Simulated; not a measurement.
All-electron atom: Rf4+ in [Rn] 5f14 (the NIST ground configuration). Calculated with a radial shooting solver on a logarithmic mesh with Libxc functionals: Dirac Kohn-Sham, RPBE, spin-unpolarised, spherical densities, point nucleus.

Radial electron density D(r) = 4 pi r^2 rho(r):

```
   r/bohr * D(r) (the largest magnitude, 207, reaches the edge; | marks zero)
0.0009991 |            *
 0.001343 |                *
 0.001792 |                      *
 0.002409 |                             *
 0.003213 |                                   *
 0.004319 |                                          *
 0.005761 |                                             *
 0.007746 |                                             *
  0.01033 |                                          *
  0.01378 |                                       *
  0.01853 |                                         *
  0.02471 |                                                *
  0.03322 |                                                      *
  0.04431 |                                                   *
  0.05957 |                                            *
  0.07945 |                                                 *
   0.1068 |                                                     *
   0.1425 |                                         *
   0.1915 |                                     *
   0.2555 |                                        *
   0.3435 |                        *
   0.4581 |               *
   0.6159 |              *
   0.8215 |          *
    1.104 |     *
    1.473 |  *
    1.981 |*
    2.642 *
    3.552 *
    4.737 *
```

D(r) has 5 maxima, at r = 0.00676, 0.0349, 0.0994, 0.238, 0.542 bohr, and minima at 0.0150, 0.0615, 0.173, 0.488 bohr, inside which lie 2.16, 10.74, 30.31, 63.95 electrons.

Timing: the calculation behind this needed 0.24 s on one thread (processor not recorded).
